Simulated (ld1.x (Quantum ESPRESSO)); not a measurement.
**Logarithmic derivatives: Po, TM semilocal**

polonium, norm-conserving Troullier–Martins (semilocal form), made with ld1.x (Quantum ESPRESSO) 7.5 (BLYP, scalar-relativistic). Core [Xe] 4f14, reference 5d10 6s2 6p3.5 (charge +0.5). Waves: 6s (bound): rc 1.85 bohr; 6p (bound): rc 2.25 bohr; 5d (bound): rc 1.80 bohr. Local part: the d channel. Core correction: Bessel-smoothed model core, default radius (core density twice the valence density).

The phase is arctan(r·u′/u) with u = r·R(r), unwrapped; energies in Ry, scanned from -5 to 5 Ry. A pole is an energy at which the radial function vanishes at the test radius. The pseudo phase is shifted by a multiple of π to meet the all-electron one at the reference energy, and phase errors are pseudo minus all-electron; the curves can meet again beyond the range given. Levels narrower than the energy grid can be missing from the lists of poles.

| channel | radius (bohr) | reference energy (Ry) | poles, all-electron | poles, pseudo | unbroken range about the reference energy with phases within 0.05 rad | phase error 1 Ry above the reference energy (rad) |
| --- | --- | --- | --- | --- | --- | --- |
| s | 2.46 | -1.52 | -0.18 | -0.20 | below 2.4 | -0.002 |
| p | 2.46 | -0.66 | 1.82 | 1.68 | below 3.5 | -0.005 |
| d | 2.46 | -2.73 | -2.60, 4.93 | -2.60, 4.85 | the whole range | +0.000 |

Phases in the d channel:

```
E (Ry)  all-electron  pseudo
 -5.00         1.370   1.370
 -4.48         1.353   1.353
 -3.96         1.327   1.327
 -3.44         1.273   1.273
 -2.92         0.818   0.817
 -2.40        -1.689  -1.689
 -1.88        -1.784  -1.784
 -1.36        -1.840  -1.840
 -0.84        -1.900  -1.900
 -0.32        -1.985  -1.985
  0.20        -2.129  -2.130
  0.72        -2.431  -2.436
  1.24        -3.139  -3.154
  1.76        -3.944  -3.957
  2.28        -4.312  -4.320
  2.80        -4.478  -4.484
  3.32        -4.571  -4.575
  3.84        -4.631  -4.635
  4.36        -4.675  -4.679
  4.88        -4.709  -4.714
```

Timing: the calculation behind this took 2 s (wall time) on one thread (processor not recorded).
